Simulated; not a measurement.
Consider the silylene formation by 1,1-elimination: `C=C[SiH](O)[SiH](O)O` → `C=C[SiH](O)O` + `O[SiH]`.

Computed with an electronic-structure code on PBE0-D4/def2-TZVP structures; ΔE is electronic, products minus reactants. CCSD(T)/CBS adds triple-zeta CCSD(T) − MP2 to the extrapolated MP2 energy (def2 sets, frozen cores). This one scheme is used for every species. DFT in def2-TZVPP. B3LYP here is the variant with VWN-RPA as its local correlation; programs differ in this. Each species was taken in one conformer, which may not be the lowest.

`C=C[SiH](O)[SiH](O)O`:

Cartesian coordinates in Å:
```
C -1.415 1.824 0.535
C -1.794 0.547 0.529
Si -0.703 -0.851 -0.029
O -0.133 -1.776 1.237
Si 1.348 -0.265 -1.016
O 1.719 1.272 -0.538
O 2.426 -1.390 -0.485
H -2.085 2.619 0.852
H -0.420 2.125 0.222
H -2.810 0.316 0.852
H -1.522 -1.720 -0.929
H -0.766 -2.242 1.784
H 1.418 -0.336 -2.500
H 2.528 1.655 -0.883
H 2.209 -1.774 0.370
```

`C=C[SiH](O)O`:

```xyz
11

C     0.264   -0.013   -1.861
C     0.599    0.578   -0.717
Si    0.158   -0.102    0.946
O    -0.732   -1.449    0.631
O    -0.649    1.002    1.859
H     0.525    0.408   -2.828
H    -0.288   -0.948   -1.872
H     1.155    1.514   -0.763
H     1.337   -0.431    1.781
H    -0.974   -2.000    1.376
H    -1.395    1.442    1.448
```

`O[SiH]`:

```xyz
4

O     0.606    0.251    0.418
Si   -0.457   -0.514   -0.599
H     1.497   -0.108    0.397
H    -1.646    0.371   -0.216
```

```
             level  ΔE (kJ/mol)  difference from CCSD(T)/CBS
            PBE-D4        172.6                          9.6
         r2SCAN-D4        179.8                         16.8
           PBE0-D4        181.0                         18.0
          B3LYP-D4        161.5                         -1.5
           ωB97X-V        174.1                         11.1
           ωB97M-V        153.1                         -9.9
            B2PLYP        152.5                        -10.5
              PBE0        170.0                          7.0
             B3LYP        142.2                        -20.8
     HF/def2-TZVPP        141.0                        -22.0
SCS-MP2/def2-TZVPP        157.0                         -6.0
CCSD(T)/def2-TZVPP        156.3                         -6.7
    MP2/def2-QZVPP        171.6                          8.6
      HF/CBS(def2)        140.0                        -23.0
     MP2/CBS(def2)        174.8                         11.8
    CCSD/CBS(def2)        159.4                         -3.6
       CCSD(T)/CBS        163.0                            0
```

Largest T1 diagnostic among the species: 0.016.

In def2-TZVPP, CCSD(T) changes the Hartree–Fock value by +15.2 kJ/mol (the triples alone add +3.6 kJ/mol) and MP2 changes it by +27.0 kJ/mol. The D4 term adds +19.3 kJ/mol with B3LYP and +11.0 kJ/mol with PBE0; it sums over pairs of atoms, weighted by their polarisabilities, and B3LYP, whose exchange is more repulsive, gets the larger term. From PBE to PBE0 (25 % exact exchange), in def2-TZVPP and without D4, ΔE moves by +9.6 kJ/mol.

CCSD(T)/CBS has its own doubt, a few kJ/mol and more with outer-core shells, so smaller differences from it don't rank the levels.

Wall times of runs on species here (4 to 15 atoms): PBE-D4/def2-TZVPP single point (3 runs), 0.4 to 7.5 s each on 2 to 4 threads, plus one NVIDIA H100 GPU for one of the runs; B3LYP-D4/def2-TZVPP single point (3 runs), 0.4 to 8.5 s each on 2 to 4 threads, plus one NVIDIA H100 GPU for one of the runs; B97M-V/def2-TZVPP single point (2 runs), 1.1 to 7.5 s each on 4 threads; wB97M-V/def2-TZVPP single point (3 runs), 1.2 to 13 s each on 2 to 4 threads, plus one NVIDIA H100 GPU for one of the runs; CCSD(T)/def2-TZVPP single point (3 runs), 1 s to 2.3 min each on 2 to 4 threads, plus one NVIDIA H100 GPU for one of the runs; PBE0-D4/def2-TZVP vibrational analysis (2 runs), 6 s to 2.1 min each on 4 threads. They ran on AMD EPYC 7R13 or Arm Neoverse V2. The hosts and some GPUs were shared, so the times are rough. The program was a development build.
